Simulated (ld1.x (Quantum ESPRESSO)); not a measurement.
Building the PAW potential for Fr (Z = 87) (PBEsol, scalar-relativistic).

Input for ld1.x (Quantum ESPRESSO) 7.5:

```
&input
   title='Fr', zed=87., rel=1, dft='PBESOL', iswitch=3,
   config='[Rn] 6d0 7s0.75 7p0',
   nld=3, rlderiv=4.65, eminld=-2.0, emaxld=5.0, deld=0.02
 /
 &inputp
   pseudotype=3, lpaw=.true., tm=.true., lloc=-1, rcloc=3.90,
   nlcc=.true., new_core_ps=.true., rcore=2.75,
   which_augfun='BESSEL', rmatch_augfun=2.20,
   file_pseudopw='Fr.UPF', file_wfcaegen='ae.wfc', file_wfcncgen='nc.wfc', file_beta='beta', file_chi='chi', file_wfcusgen='us.wfc'
 /
6
7S  1  0   0.75   0.00  3.45  4.05  0.0
7S  1  0   0.00   0.75  3.45  4.05  0.0
7P  2  1   0.00   0.00  3.35  4.30  0.0
7P  2  1   0.00   2.30  3.35  4.30  0.0
6D  3  2   0.00   0.00  3.15  4.30  0.0
6D  3  2   0.00   0.80  3.15  4.30  0.0
 &test
   configts(1)='6d0 7s0.75 7p0'
 /
```

Command:

```bash
ld1.x < Fr.in > Fr.out
```

Resulting log (shortened: banner, matrices, multipoles, cross overlaps and the repeated all-electron block are left out):

```
[... start of the log left out ...]
     s(5S/5S) =  1.000000  <r> =   0.7495  <r2> =    0.6281  r(max) =   0.7023
     s(5P/5P) =  1.000000  <r> =   0.8475  <r2> =    0.8071  r(max) =   0.7859
     s(4D/4D) =  1.000000  <r> =   0.3915  <r2> =    0.1765  r(max) =   0.3576
     s(6S/6S) =  1.000000  <r> =   1.7605  <r2> =    3.4761  r(max) =   1.5826
     s(5D/5D) =  1.000000  <r> =   1.0345  <r2> =    1.2222  r(max) =   0.9018
     s(4F/4F) =  1.000000  <r> =   0.3972  <r2> =    0.1864  r(max) =   0.3156
     s(6P/6P) =  1.000000  <r> =   2.2533  <r2> =    5.7633  r(max) =   1.9330
     s(6D/6D) =  1.000000  <r> =   5.7434  <r2> =   40.9701  r(max) =   3.8443
     s(7S/7S) =  1.000000  <r> =   5.2577  <r2> =   31.3908  r(max) =   4.4664
     s(7P/7P) =  1.000000  <r> =   7.8237  <r2> =   69.6191  r(max) =   6.5804

     ------------------------ End of All-electron run ------------------------

     --------------------- Generating PAW atomic setup --------------------

      Generating local potential from pseudized AE potential:
      Matching radius rcloc =   3.9000

      Local pseudo, rcloc= 3.893 Estimated cut-off energy=     1.61 Ry

      Computing core charge for nlcc:

       r > 2.78 : true rho core
      Core charge pseudized with two Bessel functions
      Integrated core pseudo-charge :  11.96
      Wfc-us  7S rcutus= 4.092  Estimated cut-off energy=     7.28 Ry
      Wfc-us  7S rcutus= 4.092  Estimated cut-off energy=     4.23 Ry
      Wfc-us  7P rcutus= 4.302  Estimated cut-off energy=     8.93 Ry
           1        1288        1287   100.39293952668399

 %%%%%%%%%%%%%%%%%%%%%%%%%%%%%%%%%%%%%%%%%%%%%%%%%%%%%%%%%%%%%%%%%%%%%%%%%%%%%%
     Error in routine compute_chi (1):
     n is too large
 %%%%%%%%%%%%%%%%%%%%%%%%%%%%%%%%%%%%%%%%%%%%%%%%%%%%%%%%%%%%%%%%%%%%%%%%%%%%%%

     stopping ...
```

The run stopped because near the origin the numerical χ = (ε − T − V_loc)φ did not join its small-r series within 0.05 bohr.

The run took about 0.12 s on one core of a shared server CPU.
